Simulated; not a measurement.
The same path of BrGeH$_{3}$O (6 atoms, charge 0, multiplicity 1) was run twice with different band settings. Lost on the way: Ge2–H6. Made: O1–H6.

Theory: RKS PBE0-D4/def2-mTZVP.

Relaxed end points:

```xyz
6
Properties=species:S:1:pos:R:3
O -0.536 -1.324 0.117
Ge 0.366 0.198 0.141
Br -1.110 1.969 -0.079
H -1.025 -1.465 -0.702
H 1.335 0.295 -1.046
H 1.012 0.262 1.523
```

```xyz
6
Properties=species:S:1:pos:R:3
O 0.058 -1.049 0.465
Ge 1.064 0.860 -0.061
Br -1.172 1.786 -0.294
H -0.784 -0.949 -0.009
H 1.057 0.282 -1.548
H -0.182 -0.993 1.401
```

Common settings: spring 5.0 eV/Å²; optimiser quadratic models (default); start path through a guess of the saddle point; force threshold 0.05 eV/Å; iteration limit 60; end points relaxed.

| run | movable images | climbing image |
| --- | --- | --- |
| 1 | 5 | yes |
| 2 | 3 | no |

Problem. What does each run give, and how far can it be trusted?

Solution. Run 1: converged after 16 iterations, highest image 2.513 eV above the first end. The profile has 2 maxima (images 1, 4) with wells between them (image 2): this band takes more than one step, which may be the mechanism or a detour left from its start path. Neighbouring images differ by up to 1.7 eV, so the band resolves the path poorly. A vibrational analysis at the climbing image gives one clearly imaginary mode, 1469i cm⁻¹: a first-order saddle point.
Run 2: converged after 11 iterations, highest image 1.284 eV above the first end. Neighbouring images differ by up to 1.3 eV, so the band resolves the path poorly. No image climbed, so the highest image needn't sit at the top of the path. A band with more images between the same ends climbed to 2.51 eV, so this one has probably stepped over the top. So few images can step over the top or miss a turn of the path.
The orbitals stay closed-shell, which can raise the energy where a bond breaks towards radicals; this wasn't checked here.

Wall time of the runs: PBE0-D4/def2-mTZVP relaxation (2 runs, 6 atoms), 24 to 39 s each; PBE0-D4/def2-mTZVP vibrational analysis, 81 s; PBE0-D4/def2-mTZVP path search (2 runs, 6 atoms), 1.8 to 4.3 min each. They ran on 2 threads of Intel Xeon Platinum 8175M (Skylake/Cascade Lake). Launch command: `dft run input.yaml --threads 2 --pin off --max-ram 3072MiB --backend cpu --events-out ev --progress --plain --runs-dir out`. This isn't a like-for-like benchmark. The hosts were shared, and the program was a development build.
